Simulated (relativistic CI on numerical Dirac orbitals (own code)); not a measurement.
# Mg4+ to Ra4+: a trend down a group

Computed by Dirac-Coulomb-Breit CI, KLI orbitals optimised for each configuration, model QED, unscaled Slater integrals (own radial code, finite nucleus).

Each species is treated in one configuration, given outside its closed core. Radial values are for the open shell of highest l, unscaled and averaged over j; ζ includes the Breit term. Labels give the leading LS character, summed over repeated terms.

| Ion | Configuration | Its lowest level | LS weight (%) | ⟨r⟩ (bohr) | ⟨r²⟩ (bohr²) | ζ (cm⁻¹) | Next level | E (cm⁻¹) |
| --- | --- | --- | --- | --- | --- | --- | --- | --- |
| Mg4+ | 2p4 | 3P_2 | 100 | 0.6043 | 0.453 | 1637 | 3P_1 | 1767.6 |
| Ca4+ | 3p4 | 3P_2 | 99 | 1.166 | 1.576 | 2290 | 3P_1 | 2411.1 |
| Sr4+ | 4p4 | 3P_2 | 95 | 1.452 | 2.395 | 7071 | 3P_1 | 8170.6 |
| Ba4+ | 5p4 | 3P_2 | 88 | 1.792 | 3.601 | 12850 | 3P_0 | 12546 |
| Ra4+ | 6p4 | 3P_2 | 76 | 1.946 | 4.228 | 35990 | 1S_0 | 15647 |

ζ grows 22-fold down the group, which carries the coupling from LS towards jj.

Timing: 5 timed runs behind this took 0.07 to 0.21 s of wall time each (median 0.11 s), on one thread (processor not recorded).
